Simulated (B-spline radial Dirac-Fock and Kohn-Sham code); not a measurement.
## Ionisation of each subshell: N⁵⁺

System: the N⁵⁺ ion, 1s2, inside a Watson sphere of charge -5 and radius 1.6 Å (a model of the Madelung potential; inside it an electron's potential energy is raised by 45.0 eV); nuclear rms radius 2.5582 fm (A = 14).

The computed values come from a B-spline atomic structure program: ΔSCF Dirac-Fock with Breit, self-energy and vacuum polarisation, finite nucleus, configuration average. Correlation energy is missing from these numbers. Energies are counted from the vacuum level.

All terms are in eV, carry their sign (relaxation lowers the binding energy) and add up to the binding energy; ⟨r⟩ is the mean radius of the orbital in the initial state.

```tsv
subshell	−ε (Koopmans)	relaxation	Gaunt	retardation	self-energy	vacuum polarisation	binding energy	⟨r⟩ (bohr)
K (1s)	507.5	-1.52	-0.11	0.00	-0.04	0.00	505.8	0.226
```

For the deepest level, K (1s), the Breit terms make up -0.021 % of the binding energy, QED -0.007 % and orbital relaxation -0.300 %.
